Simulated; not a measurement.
Consider the ligand exchange at a P–S bond: `OCSP` + `O[AsH2]` → `PO[AsH2]` + `OCS`.

Gas-phase electronic energies from the program, PBE0-D4/def2-TZVP geometries. CCSD(T)/CBS adds triple-zeta CCSD(T) − MP2 to the extrapolated MP2 energy (def2 sets, frozen cores). Functionals use def2-TZVPP. B3LYP here is the variant with VWN-RPA as its local correlation; programs differ in this. HSE06 is defined as in plane-wave codes. For As outer-core shells are correlated without core-valence functions, which leaves a few kJ/mol of doubt a bond. Scalar relativity is left out up to krypton. One conformer a species, not always the lowest.

(1) Is it downhill or uphill in electronic energy at CCSD(T)/CBS, and by how much? (Estimate.)

(2) What do these levels give: LDA (SPW92), B3LYP-D4, HSE06-D4, ωB97M-V, PBE, B3LYP, LC-ωPBE, RPA@PBE/def2-TZVPP, HF/def2-SVP, MP2/def2-SVP, MP2/def2-TZVPP, SCS-MP2/def2-TZVPP? (An estimate is asked.)

Largest T1 diagnostic among the species: 0.013.

Results:

(1) The calculation gave: Uphill: ΔE = +8.1 kcal/mol.

(2) Computed: LDA (SPW92) 11.2, B3LYP-D4 7.8, HSE06-D4 10.5, ωB97M-V 7.5, PBE 11.0, B3LYP 7.1, LC-ωPBE 7.6, RPA@PBE/def2-TZVPP 5.5, HF/def2-SVP 3.4, MP2/def2-SVP 6.7, MP2/def2-TZVPP 8.3, SCS-MP2/def2-TZVPP 6.4 kcal/mol.

The D4 term adds +0.7 kcal/mol with B3LYP and +0.4 kcal/mol with PBE0; it sums over pairs of atoms, weighted by their polarisabilities, and B3LYP, whose exchange is more repulsive, gets the larger term. From BLYP to BHLYP (50 % exact exchange), in def2-TZVPP and without D4, ΔE moves by −1.8 kcal/mol. Leaving LDA and LC-ωPBE aside and taking each functional with its dispersion term where it has one, the values, not all of them listed here, spread over 5.6 kcal/mol, from CAM-B3LYP-D4 to revPBE-D4.

Wall times of runs on species here (5 to 9 atoms): revPBE-D4/def2-TZVPP single point (4 runs), 0.9 to 4.3 s each; LC-wPBE/def2-TZVPP single point (4 runs), 1.1 to 6 s each; CCSD(T)/def2-SVP single point (4 runs), 0.7 to 5.5 s each; B97M-V/def2-TZVPP single point (4 runs), 3.3 to 17 s each; PBE0-D4/def2-TZVP relaxation (4 runs), 8 to 86 s each; PBE0-D4/def2-TZVP vibrational analysis (4 runs), 28 s to 4.5 min each. They ran on 2 threads of various Arm Neoverse and Intel Xeon processors. The hosts were shared with other jobs. The program was a development build.
